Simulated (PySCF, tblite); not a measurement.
Parent: `[CH2:1]=[CH:2]/[P:3]=[CH:4]\[C:5]([F:6])([F:7])[F:8]` with C1–C2–P3–C4 -79°, C4H4F3P.

The geometries are computed with GFN2-xTB (gas phase). One conformer each, not checked by frequencies here.

```tsv
coordinate of the parent	value
C1=C2	1.323 Å
C2–P3	1.824 Å
P3=C4	1.674 Å
C4–C5	1.483 Å
C5–F6	1.352 Å
C5–F7	1.349 Å
C5–F8	1.342 Å
C1–C2–P3	124.3°
C2–P3–C4	102.7°
P3–C4–C5	126.8°
C4–C5–F6	113.5°
C4–C5–F7	113.5°
C4–C5–F8	111.8°
F6–C5–F7	105.5°
F6–C5–F8	105.8°
F7–C5–F8	106.1°
```

Task: How does the shared frame change in `[CH2:1]=[CH:2]/[P:3]=[C:4](\[CH:5]=[CH2:6])[C:7]([F:8])([F:9])[F:10]` with C1–C2–P3–C4 -138°, P3–C4–C5–C6 -178°, C6H6F3P? Atoms pair as C1 = C1, C2 = C2, P3 = P3, C4 = C4, C5 = C7, F6 = F9, F7 = F10, F8 = F8 (parent first).

Result: 
```csv
parent,relative,value in the relative,change
C1=C2,C1=C2,1.326 Å,+0.003
C2–P3,C2–P3,1.816 Å,-0.008
P3=C4,P3=C4,1.703 Å,+0.029
C4–C5,C4–C7,1.495 Å,+0.012
C5–F6,C7–F9,1.346 Å,-0.006
C5–F7,C7–F10,1.346 Å,-0.003
C5–F8,C7–F8,1.348 Å,+0.006
C1–C2–P3,C1–C2–P3,122.0°,-2.3
C2–P3–C4,C2–P3–C4,101.8°,-0.9
P3–C4–C5,P3–C4–C7,113.9°,-12.9
C4–C5–F6,C4–C7–F9,113.6°,+0.1
C4–C5–F7,C4–C7–F10,111.8°,-1.7
C4–C5–F8,C4–C7–F8,113.3°,+1.5
F6–C5–F7,F9–C7–F10,105.9°,+0.4
F6–C5–F8,F9–C7–F8,105.9°,+0.1
F7–C5–F8,F10–C7–F8,105.8°,-0.3
```

Of the parent's bonds, P3–C4 changes most (+0.029 Å). Bonds of the relative outside the shared frame: C4–C5 1.440, C5=C6 1.335 Å. Point group C1 → C1.

Task: How does the shared frame change in `[N:1]#[C:2][CH2:3][CH2:4]/[P:5]=[CH:6]\[C:7]([F:8])([F:9])[F:10]` with C2–C3–C4–P5 61°, C3–C4–P5–C6 -173°, C5H5F3NP? Atoms pair as C1 = C3, C2 = C4, P3 = P5, C4 = C6, C5 = C7, F6 = F9, F7 = F8, F8 = F10 (parent first).

Result: 
| parent | relative | value in the relative | change |
| --- | --- | --- | --- |
| C1=C2 | C3–C4 | 1.535 Å | +0.212 |
| C2–P3 | C4–P5 | 1.871 Å | +0.047 |
| P3=C4 | P5=C6 | 1.673 Å | -0.001 |
| C4–C5 | C6–C7 | 1.482 Å | -0.001 |
| C5–F6 | C7–F9 | 1.352 Å | 0.000 |
| C5–F7 | C7–F8 | 1.354 Å | +0.005 |
| C5–F8 | C7–F10 | 1.338 Å | -0.004 |
| C1–C2–P3 | C3–C4–P5 | 110.5° | -13.8 |
| C2–P3–C4 | C4–P5–C6 | 103.3° | +0.6 |
| P3–C4–C5 | P5–C6–C7 | 127.8° | +1.0 |
| C4–C5–F6 | C6–C7–F9 | 113.4° | -0.1 |
| C4–C5–F7 | C6–C7–F8 | 113.2° | -0.3 |
| C4–C5–F8 | C6–C7–F10 | 112.2° | +0.4 |
| F6–C5–F7 | F9–C7–F8 | 105.0° | -0.5 |
| F6–C5–F8 | F9–C7–F10 | 106.2° | +0.4 |
| F7–C5–F8 | F8–C7–F10 | 106.1° | 0.0 |

Of the parent's bonds, C1–C2 changes most (+0.212 Å). Bonds of the relative outside the shared frame: N1≡C2 1.143, C2–C3 1.442 Å. Point group C1 → C1.

Task: How does the shared frame change in `[CH3:1][CH2:2][C@@H:3]([CH3:4])/[P:5]=[CH:6]\[C:7]([F:8])([F:9])[F:10]` with C1–C2–C3–C4 69°, C2–C3–P5–C6 97°, C6H10F3P? Atoms pair as C1 = C2, C2 = C3, P3 = P5, C4 = C6, C5 = C7, F6 = F9, F7 = F8, F8 = F10 (parent first).

Result: 
```csv
parent,relative,value in the relative,change
C1=C2,C2–C3,1.536 Å,+0.213
C2–P3,C3–P5,1.878 Å,+0.054
P3=C4,P5=C6,1.674 Å,0.000
C4–C5,C6–C7,1.482 Å,-0.001
C5–F6,C7–F9,1.351 Å,-0.001
C5–F7,C7–F8,1.354 Å,+0.005
C5–F8,C7–F10,1.342 Å,0.000
C1–C2–P3,C2–C3–P5,108.0°,-16.3
C2–P3–C4,C3–P5–C6,105.0°,+2.3
P3–C4–C5,P5–C6–C7,129.0°,+2.2
C4–C5–F6,C6–C7–F9,113.9°,+0.4
C4–C5–F7,C6–C7–F8,113.6°,+0.1
C4–C5–F8,C6–C7–F10,111.8°,0.0
F6–C5–F7,F9–C7–F8,105.1°,-0.4
F6–C5–F8,F9–C7–F10,105.9°,+0.1
F7–C5–F8,F8–C7–F10,105.8°,-0.3
```

Of the parent's bonds, C1–C2 changes most (+0.213 Å). Bonds of the relative outside the shared frame: C1–C2 1.524, C3–C4 1.529 Å. Point group C1 → C1.

Task: How does the shared frame change in `[CH2:1]=[C:2]([CH3:3])/[P:4]=[CH:5]\[C:6]([F:7])([F:8])[F:9]` with C1–C2–P4–C5 78°, C5H6F3P? Atoms pair as C1 = C1, C2 = C2, P3 = P4, C4 = C5, C5 = C6, F6 = F7, F7 = F9, F8 = F8 (parent first).

Result: 
```csv
parent,relative,value in the relative,change
C1=C2,C1=C2,1.325 Å,+0.002
C2–P3,C2–P4,1.839 Å,+0.015
P3=C4,P4=C5,1.674 Å,0.000
C4–C5,C5–C6,1.483 Å,0.000
C5–F6,C6–F7,1.351 Å,-0.001
C5–F7,C6–F9,1.349 Å,0.000
C5–F8,C6–F8,1.344 Å,+0.002
C1–C2–P3,C1–C2–P4,120.8°,-3.5
C2–P3–C4,C2–P4–C5,103.2°,+0.5
P3–C4–C5,P4–C5–C6,127.6°,+0.8
C4–C5–F6,C5–C6–F7,113.6°,+0.1
C4–C5–F7,C5–C6–F9,113.6°,+0.1
C4–C5–F8,C5–C6–F8,111.7°,-0.1
F6–C5–F7,F7–C6–F9,105.6°,+0.1
F6–C5–F8,F7–C6–F8,105.8°,0.0
F7–C5–F8,F9–C6–F8,105.9°,-0.2
```

Of the parent's bonds, C2–P3 changes most (+0.015 Å). Bonds of the relative outside the shared frame: C2–C3 1.497 Å. Point group C1 → C1.
